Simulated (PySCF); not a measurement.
From one molecule to another.

First species: FeO₄ (singlet state).
SMILES: `[O]=[Fe](=[O])(=[O])=[O]`

Second species: Ge(SH)2Me2, C2H8GeS2.
Bonds: Ge1–S2, Ge1–S4, Ge1–C6, Ge1–C10. Hydrogens: H3 on S2; H5 on S4; H7, H8, H9 on C6; H11, H12, H13 on C10.

Levels: PBE0/def2-SVPD for HOMO energy, LUMO energy, HOMO–LUMO gap and static isotropic polarisability; TDDFT PBE0/def2-SVPD for lowest singlet excitation; TDA PBE0/def2-SVPD for lowest triplet excitation (Tamm–Dancoff). Geometries: PBE0-D3(BJ)/def2-SVP. Each species is one conformer at its optimised geometry, gas phase, non-relativistic unless stated; the electronic structure was computed with PySCF and density fitting.

Values for the first species:

```
HOMO energy                              : -10.30 eV
LUMO energy                              : -6.65 eV
HOMO–LUMO gap                            : 3.65 eV
Lowest singlet excitation                : 1.53 eV
Lowest triplet excitation (Tamm–Dancoff) : 0.82 eV
Static isotropic polarisability          : 45.3 au
```

**Question.** Estimate the same properties for the second species, and the change in each.

**Answer.** 
```
                                property      first    second  second less first
                             HOMO energy  -10.30 eV  -7.09 eV           +3.21 eV
                             LUMO energy   -6.65 eV  -0.15 eV           +6.50 eV
                           HOMO–LUMO gap    3.65 eV   6.94 eV           +3.29 eV
               lowest singlet excitation    1.53 eV   5.54 eV           +4.01 eV
lowest triplet excitation (Tamm–Dancoff)    0.82 eV   5.07 eV           +4.25 eV
         static isotropic polarisability    45.3 au  100.1 au           +54.8 au
```

On the first: The polarisability is 6.71 Å³ as a volume (1 au = 0.148185 Å³), or 0.78 au for each of the 58 electrons. 6 of the 15 computed singlets lie in the visible range (750 to 380 nm, 1.65 to 3.26 eV), with an oscillator strength of 0.014 in sum.

On the second: S1 lies 1.40 eV below the HOMO–LUMO gap; its leading configuration is HOMO→LUMO, weight 0.92. The polarisability is 14.83 Å³ as a volume (1 au = 0.148185 Å³), or 1.19 au for each of the 84 electrons. The calculation is non-relativistic and has no spin–orbit coupling, an omission that weighs most on germanium.

Run times: of two timed runs behind this (TDDFT PBE0/def2-SVPD; inputs of 5 to 13 atoms), the shorter needed 19 s of wall time and the longer 1.7 min, on one thread of Intel Xeon at 2.5 GHz (where recorded). Some hosts were shared, so the times are rough.
